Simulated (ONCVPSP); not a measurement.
# californium (Cf): ONCV pseudisation with PBE, scalar-relativistic reference atom.

ONCVPSP 4.0.1 was run on this input:

```
# ATOM AND REFERENCE CONFIGURATION
# atsym  z   nc   nv     iexc    psfile
  Cf 98.00   13    4        4      upf
#
#   n    l    f
    1    0    2.00
    2    0    2.00
    2    1    6.00
    3    0    2.00
    3    1    6.00
    3    2   10.00
    4    0    2.00
    4    1    6.00
    4    2   10.00
    4    3   14.00
    5    0    2.00
    5    1    6.00
    5    2   10.00
    5    3   10.00
    6    0    2.00
    6    1    6.00
    7    0    2.00
#
# PSEUDOPOTENTIAL AND OPTIMIZATION
# lmax
    3
#
#   l,   rc,      ep,       ncon, nbas, qcut
    0    1.95    0.00    4    7    6.50
    1    2.70    0.00    4    7    5.70
    2    2.45    0.31    4    9    4.50
    3    1.40    0.00    4    8   12.30
#
# LOCAL POTENTIAL
# lloc, lpopt,  rc(5),   dvloc0
    4    5    1.35    2.00
#
# VANDERBILT-KLEINMAN-BYLANDER PROJECTORs
# l, nproj, debl
    0    2    3.60
    1    1    2.10
    2    3    1.80
    3    1    2.60
#
# MODEL CORE CHARGE
# icmod, fcfact, rcfact
    4    0.45    0.00
#
# LOG DERIVATIVE ANALYSIS
# epsh1, epsh2, depsh
   -4.00    5.00    0.02
#
# OUTPUT GRID
# rlmax, drl
    6.00    0.01
#
# TEST CONFIGURATIONS
# ncnf
    4
# nvcnf
#   n    l    f
    4
    5    3   10.00
    6    0    2.00
    6    1    6.00
    7    0    1.00
#
    4
    5    3   10.00
    6    0    2.00
    6    1    6.00
    7    0    0.00
#
    4
    5    3    9.00
    6    0    2.00
    6    1    6.00
    7    0    0.00
#
    4
    5    3    8.00
    6    0    2.00
    6    1    6.00
    7    0    0.00
#
```

Command:

```bash
oncvpsp.x < Cf.dat > Cf.out
```

Output (shortened: citation, most of the input echo, consistency checks and plot data are left out):

```
ONCVPSP  (Optimized Norm-Conservinng Vanderbilt PSeudopotential)
scalar-relativistic version 4.0.1

#   n    l    f        energy (Ha)
    1    0    2.00    -4.9918900E+03
    2    0    2.00    -9.5662518E+02
    2    1    6.00    -7.7415953E+02
    3    0    2.00    -2.4630428E+02
    3    1    6.00    -1.9645630E+02
    3    2   10.00    -1.5772721E+02
    4    0    2.00    -6.4996597E+01
    4    1    6.00    -4.8778521E+01
    4    2   10.00    -3.4032295E+01
    4    3   14.00    -1.8929902E+01
    5    0    2.00    -1.4790919E+01
    5    1    6.00    -9.6355445E+00
    5    2   10.00    -4.6465089E+00
    5    3   10.00    -1.4938133E-01
    6    0    2.00    -2.0688575E+00
    6    1    6.00    -8.8714023E-01
    7    0    2.00    -1.4597635E-01

Reference configufation results
  iterations    33
  all-electron total energy (Ha)   -3.29457445D+04

Begin loop to  construct optimized pseudo wave functions
and semi-local pseudopoentials for all angular momenta

Calculating optimized projector #   1

 for l=   0

    Fraction of norm inside rc  0.928043
    Optimizing pswf for qcut=   6.50 a_B^-1,  ecut=  21.11 Ha
    Residual kinetic energy error=  2.57D-06 Ha

    Energy error per electron        Cutoff
         Ha          eV             Ha
         0.01000     0.27211       11.99
         0.00100     0.02721       15.37
         0.00010     0.00272       17.81
         0.00001     0.00027       19.85

Calculating optimized projector #   2

 for l=   0

    Fraction of norm inside rc  0.044707
    Optimizing pswf for qcut=   6.50 a_B^-1,  ecut=  21.11 Ha
    Residual kinetic energy error=  2.02D-06 Ha

    Energy error per electron        Cutoff
         Ha          eV             Ha
         0.01000     0.27211        9.18
         0.00100     0.02721       13.62
         0.00010     0.00272       16.91
         0.00001     0.00027       19.42

Calculating optimized projector #   1

 for l=   1

    Fraction of norm inside rc  0.948957
    Optimizing pswf for qcut=   5.69 a_B^-1,  ecut=  16.21 Ha
    Residual kinetic energy error=  2.84D-08 Ha

    Energy error per electron        Cutoff
         Ha          eV             Ha
         0.01000     0.27211        4.79
         0.00100     0.02721        6.23
         0.00010     0.00272        7.37
         0.00001     0.00027        9.37

WARNING wellstate: moderately localized bound state found for n= 6 l=  2
WARNING scattering state with energy  0.05000000
WARNING will be used for the first projector

   Wellstate for l =  2  n =  6
     eigenvalue =   0.0500
     asymptotic potential =   0.5500
     half-point radius =  4.0921

   Wellstate for l =  2  n =  8
     eigenvalue =   1.8500
     asymptotic potential =   2.3500
     half-point radius =  4.6278

   Wellstate for l =  2  n =  9
     eigenvalue =   3.6500
     asymptotic potential =   4.1500
     half-point radius =  4.3670

Calculating optimized projector #   1

 for l=   2

    Fraction of norm inside rc  0.510698
    Optimizing pswf for qcut=   4.49 a_B^-1,  ecut=  10.09 Ha
    Residual kinetic energy error=  2.89D-06 Ha

    Energy error per electron        Cutoff
         Ha          eV             Ha
         0.01000     0.27211        4.56
         0.00100     0.02721        6.24
         0.00010     0.00272        7.54
         0.00001     0.00027        9.12

Calculating optimized projector #   2

 for l=   2

    Fraction of norm inside rc  0.144918
    Optimizing pswf for qcut=   4.49 a_B^-1,  ecut=  10.09 Ha
    Residual kinetic energy error=  5.54D-05 Ha

    Energy error per electron        Cutoff
         Ha          eV             Ha
         0.01000     0.27211        5.46
         0.00100     0.02721        7.14
         0.00010     0.00272        9.40
         0.00001     0.00027       30.33

Calculating optimized projector #   3

 for l=   2

    Fraction of norm inside rc  0.158393
    Optimizing pswf for qcut=   4.49 a_B^-1,  ecut=  10.09 Ha
    Residual kinetic energy error=  1.71D-04 Ha

    Energy error per electron        Cutoff
         Ha          eV             Ha
         0.01000     0.27211        6.79
         0.00100     0.02721        7.71
         0.00010     0.00272       11.43
         0.00001     0.00027       40.59

Calculating optimized projector #   1

 for l=   3

    Fraction of norm inside rc  0.724522
    Optimizing pswf for qcut=  12.31 a_B^-1,  ecut=  75.72 Ha
    Residual kinetic energy error=  2.18D-06 Ha

    Energy error per electron        Cutoff
         Ha          eV             Ha
         0.01000     0.27211       49.92
         0.00100     0.02721       59.05
         0.00010     0.00272       66.09
         0.00001     0.00027       71.44

Construct Vanderbilt / Kleinmman-Bylander projectors

B matrix Hermiticity error, ll=   0
   1   2    2.0954E-04

  Orthonormal projector coefficients  1.0653E+01  1.2643E+00

B matrix Hermiticity error, ll=   2
   1   2   -1.3801E-04
   1   3    2.1323E-04
   2   3    1.3943E-04

  Orthonormal projector coefficients  6.2871E+00  1.3537E+00  2.2941E-01

Model core correction analysis
  based on d2Exc/dn_idn_j

d2excae - all-electron derivatives

   -1.499334D-02   -1.458679D-02   -1.085738D-02   -1.961260D-03
   -1.458665D-02   -2.161085D-02   -1.684287D-02   -1.176111D-03
   -1.085721D-02   -1.684281D-02   -1.942530D-02   -3.244063D-03
   -1.960834D-03   -1.175855D-03   -3.242983D-03   -2.561055D-02

d2excps - pseudofunction derivatives with no core correction

   -2.596596D-02   -2.157774D-02   -1.526153D-02   -2.468692D-03
   -2.157772D-02   -2.378361D-02   -1.831299D-02   -1.315444D-03
   -1.526150D-02   -1.831305D-02   -1.878626D-02   -3.424302D-03
   -2.468284D-03   -1.315190D-03   -3.423217D-03   -2.565185D-02

rms 2nd derivative error    4.085141E-03

rmatch, rhocmatch    0.9586   15.8748

Coarse scan for minimum error
  matrix elements: rms 2nd-derivative errors (mHa)
  column index : amplitude prefactor to rhocmatch
  row index : scale prefactor to rmatch

         1.500  2.000  2.500  3.000  3.500  4.000  4.500  5.000  5.500  6.000

  1.0    3.573  3.429  3.312  3.218  3.139  3.070  3.007  2.948  2.892  2.839
  1.1    3.352  3.158  2.995  2.857  2.736  2.627  2.526  2.431  2.342  2.258
  1.2    3.090  2.837  2.621  2.434  2.268  2.118  1.982  1.856  1.741  1.634
  1.3    2.797  2.483  2.217  1.989  1.794  1.625  1.481  1.361  1.263  1.187
  1.4    2.492  2.132  1.844  1.619  1.452  1.341  1.282  1.270  1.295  1.350
  1.5    2.210  1.850  1.610  1.483  1.455  1.504  1.604  1.734  1.882  2.036
  1.6    1.998  1.722  1.634  1.693  1.840  2.033  2.245  2.460  2.672  2.876
  1.7    1.905  1.805  1.921  2.150  2.422  2.702  2.977  3.238  3.485  3.717
  1.8    1.960  2.074  2.363  2.708  3.056  3.388  3.698  3.986  4.251  4.497
  1.9    2.145  2.451  2.862  3.280  3.674  4.035  4.365  4.665  4.938  5.189

Nelder-Mead iteration
 converged in  40 steps
amplitude prefactor, scale prefactor
   56.4684    1.0052

Optimized Teter model core charge

d2excps - pseudofunction derivatives with core correction

   -1.419766D-02   -1.544127D-02   -1.222429D-02   -1.943209D-03
   -1.544117D-02   -2.021262D-02   -1.655782D-02   -1.016340D-03
   -1.222416D-02   -1.655777D-02   -1.793924D-02   -3.274857D-03
   -1.942778D-03   -1.016073D-03   -3.273771D-03   -2.562559D-02

rms 2nd derivative error    7.988340E-04

Pseudoatom total energy -127.976208

Diagnostic tests using Vanderbilt-Kleinman-Bylander pseudopotentials
  1 or more projectors used as specified by nproj input data

   l    rcore       rmatch      e in        delta e   norm test  slope test

   0   1.9534599   2.0127712  -2.0688575   0.0000001   1.0001809   1.0001764
   0   1.9534599   2.0127712  -0.1459764   0.0000022   1.0000376   1.0000343

   1   2.7145224   2.7969412  -0.8871402   0.0000000   1.0000000   0.9999985

   2   2.4520412   2.5264905   0.0500000   0.0000017   1.0000882   1.0000882
   2   2.4520412   2.5264905   1.8500000   0.0000169   1.0002379   1.0002379
   2   2.4520412   2.5264905   3.6500000   0.0000620   1.0003015   1.0003015

   3   1.4057742   1.4484565  -0.1493813   0.0000072   1.0000052   0.9999964

 Testing for bound ghosts
   n   l    E NL Schr. Eq   E Basis Diag.   E Cutoff

   1   0       -2.068857       -2.068855     49.86
   2   0       -0.145974       -0.095073     49.86

   2   1       -0.887140       -0.887120     21.26

   3   2       -0.027928       -0.013492     92.05

   4   3       -0.149374       -0.145902    149.93

 Testing for highly-localized positive-energy ghosts
       l    <radius>/rc     E Basis Diag.   E Cutoff

       0        0.184872        0.963991     49.86  WARNING - GHOST(+)

Test configuration 0

   n   l     f        eae           eps        diff
   1   0  2.0000-4991.89003440
   2   0  2.0000 -956.62518049
   2   1  6.0000 -774.15952533
   3   0  2.0000 -246.30427936
   3   1  6.0000 -196.45629640
   3   2 10.0000 -157.72720708
   4   0  2.0000  -64.99659712
   4   1  6.0000  -48.77852062
   4   2 10.0000  -34.03229498
   4   3 14.0000  -18.92990216
   5   0  2.0000  -14.79091877
   5   1  6.0000   -9.63554450
   5   2 10.0000   -4.64650888
   5   3 10.0000   -0.14938133   -0.14937410    7.23D-06
   6   0  2.0000   -2.06885748   -2.06885736    1.17D-07
   6   1  6.0000   -0.88714023   -0.88714022    1.28D-08
   7   0  2.0000   -0.14597635   -0.14597416    2.19D-06

    Total energies and differences
      AE_ref= -3.29457445D+04  AE_tst= -3.29457445D+04  dif=  0.00D+00
      PS_ref= -1.27976208D+02  PS_tst= -1.27976208D+02  dif=  1.14D-12
      PSP excitation error= -1.14D-12

Test configuration 1

   n   l     f        eae           eps        diff
   1   0  2.0000-4992.13373404
   2   0  2.0000 -956.86794043
   2   1  6.0000 -774.40230181
   3   0  2.0000 -246.54621775
   3   1  6.0000 -196.69822999
   3   2 10.0000 -157.96916272
   4   0  2.0000  -65.23866065
   4   1  6.0000  -49.02060317
   4   2 10.0000  -34.27436874
   4   3 14.0000  -19.17188926
   5   0  2.0000  -15.03309071
   5   1  6.0000   -9.87792572
   5   2 10.0000   -4.88927303
   5   3 10.0000   -0.39276637   -0.39290167   -1.35D-04
   6   0  2.0000   -2.31404783   -2.31406660   -1.88D-05
   6   1  6.0000   -1.13187323   -1.13169445    1.79D-04
   7   0  1.0000   -0.34368911   -0.34366508    2.40D-05

    Total energies and differences
      AE_ref= -3.29457445D+04  AE_tst= -3.29455022D+04  dif=  2.42D-01
      PS_ref= -1.27976208D+02  PS_tst= -1.27733717D+02  dif=  2.42D-01
      PSP excitation error= -1.77D-04

Test configuration 2

   n   l     f        eae           eps        diff
   1   0  2.0000-4992.41630385
   2   0  2.0000 -957.14902089
   2   1  6.0000 -774.68340102
   3   0  2.0000 -246.82603906
   3   1  6.0000 -196.97804197
   3   2 10.0000 -158.24900860
   4   0  2.0000  -65.51865058
   4   1  6.0000  -49.30061492
   4   2 10.0000  -34.55436328
   4   3 14.0000  -19.45175399
   5   0  2.0000  -15.31316433
   5   1  6.0000  -10.15827247
   5   2 10.0000   -5.17010442
   5   3 10.0000   -0.67372570   -0.67386816   -1.42D-04
   6   0  2.0000   -2.59753450   -2.59743995    9.45D-05
   6   1  6.0000   -1.41302966   -1.41250562    5.24D-04

    Total energies and differences
      AE_ref= -3.29457445D+04  AE_tst= -3.29450491D+04  dif=  6.95D-01
      PS_ref= -1.27976208D+02  PS_tst= -1.27280374D+02  dif=  6.96D-01
      PSP excitation error= -4.45D-04

Test configuration 3

   n   l     f        eae           eps        diff
   1   0  2.0000-4992.98736148
   2   0  2.0000 -957.72891283
   2   1  6.0000 -775.26288163
   3   0  2.0000 -247.41505366
   3   1  6.0000 -197.56706122
   3   2 10.0000 -158.83777540
   4   0  2.0000  -66.10605142
   4   1  6.0000  -49.88763392
   4   2 10.0000  -35.14138045
   4   3 14.0000  -20.03977500
   5   0  2.0000  -15.89749894
   5   1  6.0000  -10.73893089
   5   2 10.0000   -5.74329304
   5   3  9.0000   -1.20741585   -1.19684031    1.06D-02
   6   0  2.0000   -3.11614717   -3.10987783    6.27D-03
   6   1  6.0000   -1.88961404   -1.88859787    1.02D-03

    Total energies and differences
      AE_ref= -3.29457445D+04  AE_tst= -3.29441122D+04  dif=  1.63D+00
      PS_ref= -1.27976208D+02  PS_tst= -1.26349655D+02  dif=  1.63D+00
      PSP excitation error=  5.71D-03

Test configuration 4

psatom: WARNING lschvkbb convergence error n,l,iter=   4   3   3
ea(ii),et,emin,emax -1.493741E-01 -1.643115E-01 -1.643115E-01 -1.643115E-01
run_config: WARNING for fully non-local PS atom, stg. 1
 WARNING no output for configuration 5
```

The run took about 6.4 s on one core of a shared server CPU.
